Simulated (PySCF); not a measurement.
Isomers of C9H13N.

All values: PBE0/pcSseg-1 (PySCF) at GFN2-xTB geometries, gas phase, one conformer each.

(1) Rank by HOMO–LUMO gap, highest first.
A. `[H]/[N:2]=[CH:3]/[C@@H:4]1[CH2:5][C@@H:6]2[CH:7]=[CH:8][C@H:9]1[CH2:10][CH2:11]2` with N2–C3–C4–C5 -124°
B. `[N:1]#[C:2][C@@H:3]1[CH2:4][CH2:5][CH2:6][C@@H:7]2[CH2:8][CH2:9][C@H:10]12` with C2–C3–C4–C5 -174°, C3–C4–C5–C6 66°, C4–C5–C6–C7 -61°, C5–C6–C7–C8 140°
C. `[N:1]#[C:2][C@@H:3]1[CH2:4][C@@H:5]2[CH2:6][CH2:7][CH2:8][CH2:9][C@H:10]12` with C2–C3–C4–C5 -140°, C3–C4–C5–C6 142°, C4–C5–C6–C7 -74°, C5–C6–C7–C8 -51°
D. `[H]/[N:7]=[CH:6]/[C:5]#[C:4][CH2:3][C:2](=[CH2:1])[CH:8]([CH3:9])[CH3:10]` with C1–C2–C3–C4 118°, C1–C2–C8–C9 -33°
E. `[CH3:1][C@@:2]12[CH2:3][CH2:4][C@@H:5]([C:6]#[N:7])[CH2:8][C@@H:9]1[CH2:10]2` with C1–C2–C3–C4 162°, C2–C3–C4–C5 -50°, C3–C4–C5–C6 -55°, C4–C5–C8–C9 -48°
F. `[CH3:1][N:2]([CH3:3])[CH2:4][c:5]1[cH:6][cH:7][cH:8][cH:9][cH:10]1` with C1–N2–C4–C5 -64°, N2–C4–C5–C6 129°

(2) Rank by the lowest IAO charge on any atom, highest value first.
A. `[CH3:1][CH:2]([CH3:3])[c:4]1[cH:5][cH:6][c:7]([NH2:8])[cH:9][cH:10]1` with C1–C2–C4–C5 -117°
B. `[H]/[N:2]=[CH:3]/[C@@H:4]1[CH2:5][C@@H:6]2[CH:7]=[CH:8][C@H:9]1[CH2:10][CH2:11]2` with N2–C3–C4–C5 -124°
C. `[CH3:1]/[N:2]=[CH:3]/[C@@H:4]1[CH2:5][C@@H:6]2[CH:7]=[CH:8][C@H:9]1[CH2:10]2` with N2–C3–C4–C5 -135°
D. `[N:1]#[C:2][C@@H:3]1[CH2:4][C@@H:5]2[CH2:6][CH2:7][CH2:8][CH2:9][C@H:10]12` with C2–C3–C4–C5 -140°, C3–C4–C5–C6 142°, C4–C5–C6–C7 -74°, C5–C6–C7–C8 -51°
E. `[H]/[N:7]=[CH:6]/[C:5]#[C:4][CH2:3][C:2](=[CH2:1])[CH:8]([CH3:9])[CH3:10]` with C1–C2–C3–C4 118°, C1–C2–C8–C9 -33°

(3) Rank by dipole moment, highest first.
A. `[CH3:1]/[N:2]=[CH:3]/[C@@H:4]1[CH2:5][C@@H:6]2[CH:7]=[CH:8][C@H:9]1[CH2:10]2` with N2–C3–C4–C5 -135°
B. `[N:1]#[C:2][C@@H:3]1[CH2:4][C@@H:5]2[CH2:6][CH2:7][CH2:8][CH2:9][C@H:10]12` with C2–C3–C4–C5 -140°, C3–C4–C5–C6 142°, C4–C5–C6–C7 -74°, C5–C6–C7–C8 -51°
C. 3-tert-butylpyridine, `c1c(cccn1)C(C)(C)C`
D. `[H]/[N:7]=[CH:6]/[C:5]#[C:4][CH2:3][C:2](=[CH2:1])[CH:8]([CH3:9])[CH3:10]` with C1–C2–C3–C4 118°, C1–C2–C8–C9 -33°
E. `[CH3:1][N:2]([CH3:3])[CH2:4][c:5]1[cH:6][cH:7][cH:8][cH:9][cH:10]1` with C1–N2–C4–C5 -64°, N2–C4–C5–C6 129°
F. `[CH3:1][CH2:2][c:3]1[cH:4][cH:5][cH:6][c:7]([CH3:8])[c:9]1[NH2:10]` with C1–C2–C3–C4 102°

Results:

(1) B (9.34 eV), C (9.09 eV), E (8.60 eV), A (7.12 eV), D (6.31 eV), F (6.09 eV).

(2) D (-0.263 e), C (-0.304 e), E (-0.417 e), B (-0.443 e), A (-0.512 e).

(3) B (4.32 D), C (2.48 D), F (1.75 D), D (1.58 D), A (1.19 D), E (0.69 D).

All values together:

```csv
SMILES,μ (D),HOMO (eV),LUMO (eV),lowest IAO charge (e),highest IAO charge (e),lowest Hirshfeld charge (e),highest Hirshfeld charge (e)
CC(C)c1ccccc1N,1.76,-5.81,0.14,-0.511 (N),+0.264 (H),-0.190 (N),+0.128 (H)
N#C[C@@H]1CCC[C@@H]2CC[C@@H]21,4.33,-8.48,0.86,-0.268 (C),+0.165 (H),-0.238 (N),+0.087 (C)
CC(C)c1ccc(N)cc1,1.55,-5.68,0.05,-0.512 (N),+0.264 (H),-0.200 (N),+0.128 (H)
[H]/N=C/[C@@H]1C[C@@H]2C=C[C@H]1CC2,1.72,-6.97,0.15,-0.443 (N),+0.247 (H),-0.237 (N),+0.108 (H)
N#C[C@@H]1C[C@@H]2CCCC[C@@H]21,4.32,-8.41,0.68,-0.263 (C),+0.172 (H),-0.236 (N),+0.084 (C)
CN(C)Cc1ccccc1,0.69,-6.25,-0.16,-0.307 (C),+0.158 (H),-0.091 (N),+0.049 (H)
CC(C)(C)c1ccccn1,1.79,-7.20,-0.59,-0.412 (C),+0.158 (H),-0.138 (N),+0.078 (C)
CCc1cccc(C)c1N,1.75,-5.77,0.25,-0.512 (N),+0.263 (H),-0.189 (N),+0.120 (H)
C[C@@]12CC[C@@H](C#N)C[C@@H]1C2,3.76,-7.79,0.81,-0.414 (C),+0.170 (H),-0.235 (N),+0.090 (C)
C/N=C/[C@@H]1C[C@@H]2C=C[C@H]1C2,1.19,-6.77,0.09,-0.304 (C),+0.156 (H),-0.155 (N),+0.049 (H)
CC(C)(C)c1cccnc1,2.48,-7.18,-0.59,-0.417 (C),+0.157 (H),-0.167 (N),+0.053 (H)
[H]/N=C/C#CCC(=C)C(C)C,1.58,-7.36,-1.05,-0.417 (N),+0.254 (H),-0.223 (N),+0.115 (H)
```

Conformers: `[CH3:1][CH:2]([CH3:3])[c:4]1[cH:5][cH:6][cH:7][cH:8][c:9]1[NH2:10]` with C1–C2–C4–C5 -100°; `[N:1]#[C:2][C@@H:3]1[CH2:4][CH2:5][CH2:6][C@@H:7]2[CH2:8][CH2:9][C@H:10]12` with C2–C3–C4–C5 -174°, C3–C4–C5–C6 66°, C4–C5–C6–C7 -61°, C5–C6–C7–C8 140°; `[CH3:1][CH:2]([CH3:3])[c:4]1[cH:5][cH:6][c:7]([NH2:8])[cH:9][cH:10]1` with C1–C2–C4–C5 -117°; `[H]/[N:2]=[CH:3]/[C@@H:4]1[CH2:5][C@@H:6]2[CH:7]=[CH:8][C@H:9]1[CH2:10][CH2:11]2` with N2–C3–C4–C5 -124°; `[N:1]#[C:2][C@@H:3]1[CH2:4][C@@H:5]2[CH2:6][CH2:7][CH2:8][CH2:9][C@H:10]12` with C2–C3–C4–C5 -140°, C3–C4–C5–C6 142°, C4–C5–C6–C7 -74°, C5–C6–C7–C8 -51°; `[CH3:1][N:2]([CH3:3])[CH2:4][c:5]1[cH:6][cH:7][cH:8][cH:9][cH:10]1` with C1–N2–C4–C5 -64°, N2–C4–C5–C6 129°; `[CH3:1][CH2:2][c:3]1[cH:4][cH:5][cH:6][c:7]([CH3:8])[c:9]1[NH2:10]` with C1–C2–C3–C4 102°; `[CH3:1][C@@:2]12[CH2:3][CH2:4][C@@H:5]([C:6]#[N:7])[CH2:8][C@@H:9]1[CH2:10]2` with C1–C2–C3–C4 162°, C2–C3–C4–C5 -50°, C3–C4–C5–C6 -55°, C4–C5–C8–C9 -48°; `[CH3:1]/[N:2]=[CH:3]/[C@@H:4]1[CH2:5][C@@H:6]2[CH:7]=[CH:8][C@H:9]1[CH2:10]2` with N2–C3–C4–C5 -135°; `[H]/[N:7]=[CH:6]/[C:5]#[C:4][CH2:3][C:2](=[CH2:1])[CH:8]([CH3:9])[CH3:10]` with C1–C2–C3–C4 118°, C1–C2–C8–C9 -33°.

Run times: 12 timed runs behind this (PBE0/pcSseg-1 NMR shielding; inputs of 23 atoms) needed 36 s to 2.5 min of wall time each (median 56 s), on one thread of various AMD EPYC, Arm Neoverse and Intel Xeon processors (where recorded). Some hosts were shared with other jobs.
